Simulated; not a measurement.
Program: an electronic-structure code. Geometries: PBE0-D4/def2-TZVP. ΔE: electronic, gas phase. CCSD(T)/CBS is the MP2 limit (def2-TZVPP, def2-QZVPP) plus CCSD(T) − MP2 in def2-TZVPP, frozen cores. DFT in def2-TZVPP. B3LYP here is the variant with VWN-RPA as its local correlation; programs differ in this. Each species was taken in one conformer, which may not be the lowest.

Consider the formal exchange of groups at the Al–C bond: `N=[CH][AlH][F]` + `CO[SiH2]C` → `C[SiH2][AlH][F]` + `COC=N`.

```json
{"level": "B3LYP-D4", "ΔE (eV)": "0.70"}
{"level": "HF/def2-SVP", "ΔE (eV)": "0.59"}
{"level": "MP2/def2-TZVPP", "ΔE (eV)": "0.80"}
{"level": "HF/def2-QZVPP", "ΔE (eV)": "0.85"}
```

Problem. What does CCSD(T)/CBS give? (An estimate is asked.)

Solution. The program gave: +0.77 eV. The listed levels differ from it by -0.07, -0.18, 0.03, 0.08 eV.

Largest T1 diagnostic among the species: 0.014.

From BLYP to BHLYP (50 % exact exchange), in def2-TZVPP and without D4, ΔE moves by +0.12 eV. At CCSD(T), def2-SVP lies −0.28 eV from the extrapolated value and def2-TZVPP −0.03 eV.

CCSD(T)/CBS has its own doubt, a few kJ/mol and more with outer-core shells, so smaller differences from it don't rank the levels.

Wall-clock times of runs on species here (7 to 12 atoms): PBE0-D4/def2-TZVPP single point (4 runs), 2.2 to 4.2 s each; PBE0-D4/def2-TZVP vibrational analysis (4 runs), 98 s to 2.8 min each. They ran on 2 to 4 threads of various Arm Neoverse and Intel Xeon processors. The hosts were shared with other jobs. The program was a development build.
